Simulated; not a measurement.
All-electron atom: Ra81+ in [He] 2s2 2p3.

Calculated with a radial shooting solver on a logarithmic mesh with Libxc functionals: Dirac Kohn-Sham, PBE, spin-unpolarised, spherical densities, finite nucleus; open shells fill j = l - 1/2 first; Fermi nuclear charge, rms radius 5.7211 fm.

Energy parts (eV):
| part | energy |
|---|---|
| total | -375799.75 |
| kinetic | 488699.47 |
| electron-nucleus | -876791.93 |
| Hartree | 15877.93 |
| exchange-correlation | -3585.22 |

Orbitals (lengths in bohr, moments of r in powers of bohr; r(max) is where P^2 peaks):
| orbital | occ. | eigenvalue (eV) | <1/r> | r(max) | <r> |
|---|---|---|---|---|---|
| 1s1/2 | 2 | -113513.4 | 113.6 | 0.008777 | 0.01454 |
| 2s1/2 | 2 | -27701.00 | 29.27 | 0.05111 | 0.05892 |
| 2p1/2 | 2 | -27262.41 | 29.15 | 0.03668 | 0.04774 |
| 2p3/2 | 1 | -23978.57 | 22.30 | 0.04477 | 0.05683 |

The highest occupied level is 2p3/2 at -23979 eV. The electron density at the nucleus is 4.274e+06 e/bohr^3.

The run behind this took 0.05 s of wall time on one thread (processor not recorded).
